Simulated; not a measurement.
Born–Oppenheimer molecular dynamics of H₄O₃Si (8 atoms, charge 0, multiplicity 1). It starts at the highest image of a converged band. Of that band: Neighbouring images differ by up to 3.0 eV, so the band resolves the path poorly. A vibrational analysis at the climbing image gives one clearly imaginary mode, 2020i cm⁻¹: a first-order saddle point.

The calculation used an electronic-structure code, RHF/def2-SVP.

```yaml
ensemble: NVE (velocity Verlet)
time_step: 0.5 fs
steps_asked: 200
starting_velocities_drawn_for: 300 K
seed: 10267
```

Frames 5 fs apart, positions in Å, forces in eV/Å.

Velocities at 5 fs (Å/ps):

```
Si 0.76 -0.55 0.82
H 4.71 -26.99 4.91
O 0.23 3.03 0.20
H 0.06 -0.75 -0.86
O -0.06 -1.13 -0.44
H 7.03 -0.34 -10.28
O -1.84 0.27 -2.18
H -6.54 8.93 21.71
```

```xyz
8
Properties=species:S:1:pos:R:3:forces:R:3 time_fs=5 energy_less_start_eV=0.136 T=126
Si -0.344 0.017 0.539 -1.09 0.21 -1.39
H 0.865 -0.290 1.455 0.59 0.32 0.83
O 1.494 0.007 0.405 0.31 -0.59 -0.04
H 1.937 -0.762 0.047 -0.12 0.28 -0.16
O -0.871 1.336 -0.291 0.04 -0.08 -0.28
H -1.075 1.243 -1.224 0.16 -0.03 0.76
O -0.829 -1.247 -0.447 0.05 -0.67 1.15
H -0.984 -2.023 0.101 0.07 0.56 -0.88
8
Properties=species:S:1:pos:R:3:forces:R:3 time_fs=10 energy_less_start_eV=0.184 T=64
Si -0.343 0.014 0.538 0.14 -0.06 -0.61
H 0.920 -0.362 1.531 -0.38 0.81 -0.39
O 1.497 0.017 0.407 -0.23 -0.42 0.61
H 1.926 -0.732 0.016 0.17 -0.13 -0.45
O -0.871 1.330 -0.293 0.37 0.15 1.42
H -1.027 1.236 -1.207 -0.21 -0.15 -0.95
O -0.837 -1.248 -0.450 0.48 1.02 0.17
H -1.019 -1.958 0.121 -0.34 -1.23 0.21
8
Properties=species:S:1:pos:R:3:forces:R:3 time_fs=15 energy_less_start_eV=0.060 T=223
Si -0.342 0.012 0.532 0.49 -0.05 -0.03
H 0.907 -0.263 1.548 -0.51 0.25 -0.07
O 1.498 0.018 0.415 -0.02 -0.57 -0.43
H 1.926 -0.682 -0.086 -0.08 0.32 0.21
O -0.867 1.326 -0.287 -0.04 0.14 -0.50
H -0.995 1.210 -1.229 0.00 0.10 0.63
O -0.841 -1.244 -0.443 -0.03 -0.57 0.82
H -1.089 -2.012 0.072 0.18 0.38 -0.62
8
Properties=species:S:1:pos:R:3:forces:R:3 time_fs=20 energy_less_start_eV=-0.214 T=580
Si -0.336 0.009 0.524 2.48 0.03 -0.67
H 0.750 -0.104 1.591 -1.99 -0.21 2.09
O 1.498 0.013 0.417 -0.29 -0.07 -2.01
H 1.934 -0.594 -0.174 0.22 0.05 -0.01
O -0.863 1.324 -0.280 -0.27 0.14 0.03
H -0.977 1.195 -1.214 -0.09 0.11 0.17
O -0.843 -1.244 -0.427 -0.32 -0.43 0.54
H -1.149 -2.070 -0.070 0.25 0.38 -0.14
8
Properties=species:S:1:pos:R:3:forces:R:3 time_fs=25 energy_less_start_eV=-2.904 T=4039
Si -0.305 0.006 0.511 6.09 -0.15 0.36
H 0.111 0.028 2.022 -2.60 0.04 -1.13
O 1.490 0.004 0.392 -2.56 -0.21 -0.39
H 1.970 -0.480 -0.258 -0.16 0.06 -0.31
O -0.863 1.324 -0.270 -0.29 0.06 1.37
H -0.984 1.202 -1.188 -0.21 0.00 -0.75
O -0.849 -1.245 -0.405 -0.07 1.07 0.40
H -1.170 -2.094 -0.216 -0.20 -0.86 0.43
8
Properties=species:S:1:pos:R:3:forces:R:3 time_fs=30 energy_less_start_eV=-2.822 T=3937
Si -0.232 0.003 0.502 -0.86 0.24 1.53
H -1.019 0.147 2.221 2.19 -0.52 -3.38
O 1.450 -0.007 0.359 -1.45 -0.12 0.65
H 1.957 -0.334 -0.381 -0.68 0.10 0.39
O -0.867 1.325 -0.250 0.18 -0.23 -0.65
H -1.019 1.224 -1.195 0.13 0.14 0.95
O -0.859 -1.242 -0.374 0.02 -0.57 0.13
H -1.171 -2.143 -0.302 0.47 0.96 0.38
8
Properties=species:S:1:pos:R:3:forces:R:3 time_fs=35 energy_less_start_eV=-1.377 T=2075
Si -0.166 0.001 0.503 -8.29 0.39 -0.10
H -1.704 0.153 1.705 3.89 -0.54 -0.64
O 1.390 -0.020 0.337 2.19 0.00 1.19
H 1.834 -0.186 -0.475 0.05 -0.10 -0.20
O -0.867 1.323 -0.229 1.09 0.11 0.29
H -1.052 1.266 -1.146 -0.01 -0.02 -0.51
O -0.866 -1.238 -0.342 0.91 0.24 -0.48
H -1.119 -2.137 -0.288 0.16 -0.09 0.46
8
Properties=species:S:1:pos:R:3:forces:R:3 time_fs=40 energy_less_start_eV=-0.985 T=1563
Si -0.166 0.002 0.505 -7.12 0.18 -1.62
H -1.520 0.039 1.065 0.79 -0.11 4.33
O 1.362 -0.033 0.330 4.00 -0.05 0.56
H 1.690 -0.051 -0.560 0.10 -0.01 0.21
O -0.852 1.324 -0.211 1.03 1.33 -1.33
H -1.066 1.310 -1.127 0.16 0.16 -0.32
O -0.859 -1.232 -0.319 1.00 -0.78 -2.19
H -1.027 -2.132 -0.172 0.03 -0.73 0.36
8
Properties=species:S:1:pos:R:3:forces:R:3 time_fs=45 energy_less_start_eV=-2.998 T=4148
Si -0.217 0.006 0.489 -3.18 -0.14 -0.57
H -1.303 -0.113 1.464 1.50 0.39 2.25
O 1.387 -0.047 0.332 0.77 0.26 0.23
H 1.570 0.082 -0.599 0.37 -0.09 0.58
O -0.824 1.342 -0.211 0.14 1.02 -1.49
H -1.039 1.387 -1.142 0.25 -0.05 0.75
O -0.841 -1.246 -0.325 0.03 -2.59 -1.39
H -0.898 -2.146 0.012 0.11 1.19 -0.37
8
Properties=species:S:1:pos:R:3:forces:R:3 time_fs=50 energy_less_start_eV=-1.922 T=2779
Si -0.284 0.009 0.467 0.92 -0.56 3.15
H -1.045 -0.186 2.452 1.67 0.49 -3.72
O 1.424 -0.057 0.340 -2.43 0.30 0.74
H 1.550 0.201 -0.560 0.72 0.06 -0.24
O -0.790 1.376 -0.226 -0.01 0.20 0.94
H -0.988 1.467 -1.131 -0.30 0.01 -0.84
O -0.820 -1.288 -0.355 -0.47 0.04 0.11
H -0.756 -2.067 0.169 -0.11 -0.54 -0.15
8
Properties=species:S:1:pos:R:3:forces:R:3 time_fs=55 energy_less_start_eV=-1.379 T=2079
Si -0.344 0.007 0.469 4.81 -0.25 2.34
H -0.391 -0.143 2.629 -0.50 0.30 -4.10
O 1.427 -0.061 0.355 -2.94 0.56 -0.20
H 1.674 0.310 -0.493 0.09 -0.27 0.60
O -0.759 1.414 -0.237 -0.62 -0.27 0.18
H -0.969 1.529 -1.157 -0.05 -0.20 0.36
O -0.806 -1.333 -0.380 -0.67 0.78 1.36
H -0.648 -2.038 0.237 -0.12 -0.64 -0.53
8
Properties=species:S:1:pos:R:3:forces:R:3 time_fs=60 energy_less_start_eV=-2.555 T=3573
Si -0.365 0.003 0.490 5.81 0.06 -2.20
H 0.123 -0.030 1.877 -2.77 -0.05 0.93
O 1.389 -0.059 0.369 -1.06 0.38 -0.92
H 1.840 0.377 -0.343 -0.18 -0.26 0.05
O -0.736 1.447 -0.242 -0.94 -1.04 0.43
H -0.974 1.550 -1.159 0.03 -0.28 0.52
O -0.801 -1.369 -0.385 -0.65 0.71 2.18
H -0.566 -2.125 0.169 -0.26 0.48 -0.98
```

Of the whole run (100 fs, mean temperature of the second half 2727 K): The conserved energy stayed within 2.5 meV per atom of its start (net change -0.58 meV per atom), so the integration is sound. The kinetic energy rose, since the run started high on the potential surface and went downhill. A run of 0.1 ps of so small a system gives no equilibrium averages. The orbitals stay closed-shell, which can raise the energy where a bond breaks towards radicals; this wasn't checked here.

Time of the run: 3.4 min on 1 thread of Arm Neoverse V1, with other jobs on the host, peak memory 0.13 GiB.
